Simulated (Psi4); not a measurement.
C$_{4}$H$_{10}$Be, singlet, geometry from GFN2-xTB (such geometries of metal compounds can be far from the true shape), with bond 5-2 at 2.0 times its length. Base run: spin-restricted (RKS) M06-2X/pcseg-1 in Psi4 1.11; with a C–H bond this stretched, a broken-symmetry solution may lie lower.

Geometry (Å):
```xyz
15

Be    -0.0908     0.0187     0.2003
C      1.3207    -0.7115     0.8977
C      1.4425    -2.2197     0.6033
H      1.3753    -0.6087     1.9875
H      3.1976     0.1953     0.2188
H      1.4940    -2.4083    -0.4668
H      0.5881    -2.7663     0.9967
H      2.3431    -2.6341     1.0593
C     -1.4942     0.7473    -0.5151
C     -1.2496     2.1799    -1.0287
H     -2.3513     0.8099     0.1651
H     -1.8930     0.1826    -1.3657
H     -0.4713     2.1975    -1.7886
H     -0.9401     2.8389    -0.2203
H     -2.1569     2.5957    -1.4701
```
Charge 0, spin multiplicity 1.
All else is at Psi4's defaults (density fitting).
Base energy -172.90030 Eh.

Variants of this job, named by their change:

| change | ΔE vs base (mEh) | SCF cycles | grid points | basis functions | outcome |
|---|---|---|---|---|---|
| base | 0.000 | 9 | 322651 | 115 | converged |
| cholesky_tolerance = 1e-6 (with scf_type cd) | - | - | - | 115 | too little memory |
| guess = huckel | 0.000 | 10 | 322651 | 115 | converged |
| dft_pruning_scheme = robust | 0.006 | 9 | 221621 | 115 | converged |
| d_convergence = 1e-4 | 0.000 | 8 | 322651 | 115 | converged |
| guess = sadno | 0.000 | 10 | 322651 | 115 | converged |
| damping_percentage = 50 | -0.010 | 39 | 322651 | 115 | converged |
| basis_guess = true | 0.000 | 7 | 322651 | 115 | converged |
| puream = false | -0.677 | 9 | 322651 | 119 | converged |
| level_shift = 0.3 | 0.000 | 10 | 322651 | 115 | converged |
| dft_radial_scheme = multiexp | 0.003 | 9 | 336928 | 115 | converged |
| d_convergence = 1e-8 | 0.000 | 13 | 322651 | 115 | converged |
| diis_max_vecs = 15 | 0.000 | 9 | 322651 | 115 | converged |

- cholesky_tolerance = 1e-6 (with scf_type cd): ended with `Fatal Error: Disk algorithm for CD JK not implemented.` This comes from the memory given to this run: Psi4 keeps Cholesky vectors in memory only, and scf_type cd is a valid setting that works in most runs.
